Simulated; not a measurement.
Species: Cr. Configuration: [Ar] 4s(up 0.5, down 0.5) 3d(up 4, down 1) (fractional occupations, a model configuration). Calculated with a radial shooting solver on a logarithmic mesh with Libxc functionals: non-relativistic Kohn-Sham, SCAN, spin-polarised, spherical densities, point nucleus; meta-GGA in the generalised Kohn-Sham scheme.

Normalised radial functions P(r) = r R(r), r in bohr:

```
   r/bohr * 3p up (the largest magnitude, 1.1, reaches the edge; | marks zero)
 0.005502                             *
 0.007222                             *
 0.009555                             *
  0.01264                             |*
  0.01659                             |*
  0.02196                             |*
  0.02882                             | *
  0.03813                             |  *
  0.05005                             |    *
  0.06623                             |      *
  0.08693                             |         *
    0.115                             |            *
    0.151                             |             *
   0.1998                             |            *
   0.2622                             |       *
   0.3469                           * |
    0.459                *            |
   0.6025      *                      |
   0.7972  *                          |
    1.046     *                       |
    1.384             *               |
    1.817                     *       |
    2.404                          *  |
    3.156                            *|
    4.176                             *
    5.481                             *
    7.252                             *
    9.519                             *
     12.6                             *
```

3p up: eigenvalue -48.154 eV, 1 radial node at r = 0.332 bohr, <r> = 0.968 bohr, 90 % of the charge inside 1.49 bohr.

Run time: the calculation behind this took 0.17 s of wall time on one thread (processor not recorded).
